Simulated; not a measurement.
`C[SiH2][O][ZnH]` + H–F → `F[SiH2][O][ZnH]` + CH₄ at 600 K and 1 bar (ligand exchange at the Si–C bond).

Gas-phase electronic energies from the program, PBE0-D4/def2-TZVP geometries. CCSD(T)/CBS is the MP2 limit (def2-TZVPP, def2-QZVPP) plus CCSD(T) − MP2 in def2-TZVPP, frozen cores. This one scheme is used for every species. Scalar relativity is left out up to krypton. Each species was taken in one conformer, which may not be the lowest.

| species | CCSD(T)/CBS energy (Eh) | H − E (kJ/mol) | S (J/(mol·K)) |
| --- | --- | --- | --- |
| `C[SiH2][O][ZnH]` | -2184.36423 | 229.9 | 452.0 |
| H–F | -100.39570 | 42.3 | 194.0 |
| `F[SiH2][O][ZnH]` | -2244.35972 | 131.5 | 413.6 |
| CH₄ | -40.46206 | 140.4 | 215.7 |

H − E and S are ideal-gas, rigid-rotor, harmonic terms from PBE0-D4/def2-TZVP, for one conformer and one mirror image of each species. 1 Eh = 2625.50 kJ/mol, R = 8.31446 J/(mol·K).

By hand: ΔE, ΔH, ΔS and ΔG.

ΔE = (-2244.35972) + (-40.46206) − (-2184.36423) − (-100.39570) = -0.06185 Eh = -162.4 kJ/mol. Δ(H − E) = 131.5 + 140.4 − 229.9 − 42.3 = -0.3, so ΔH = -162.7 kJ/mol. ΔS = 413.6 + 215.7 − 452.0 − 194.0 = -16.7 J/(mol·K). ΔG = -162.7 − 600 × (-16.7)/1000 = -152.7 kJ/mol.

By hand: the equilibrium constant, and the temperature at which ΔG would vanish if ΔH and ΔS stayed fixed.

log₁₀ K = −ΔG/(RT ln 10) = 13.3. ΔG = 0 at ΔH/ΔS = 9743 K, far beyond where these terms or the molecules hold.

ΔH outweighs TΔS. A doubt of 5 kJ/mol in ΔE shifts log₁₀ K by 0.4 here. Other conformers and mirror images would add mixing entropy, several J/(mol·K) or more a flexible species. Modes under 60 cm⁻¹, often nearly free rotors, make the harmonic entropy too high. These are equilibria of isolated gas molecules and say nothing of rates. Largest T1 diagnostic: 0.015 (customary marks: 0.02 for closed shells, 0.045 for open ones).

Wall-clock times of runs on species here (2 to 10 atoms): CCSD(T)/def2-TZVPP single point (2 runs), 0.25 to 0.55 s each on 2 threads; PBE0-D4/def2-TZVPP single point (4 runs), 0.15 to 4.6 s each on 2 threads; PBE0-D4/def2-TZVP relaxation (4 runs), 0.76 to 55 s each on 2 threads, plus one NVIDIA H100 GPU for one of the runs; PBE0-D4/def2-TZVP vibrational analysis (4 runs), 1.2 s to 2.3 min each on 2 threads, plus one NVIDIA H100 GPU for one of the runs. They ran on AMD EPYC 7R13 or AMD EPYC 9B14 (where recorded). Some hosts and some GPUs were shared, so the times are rough. The program was a development build.
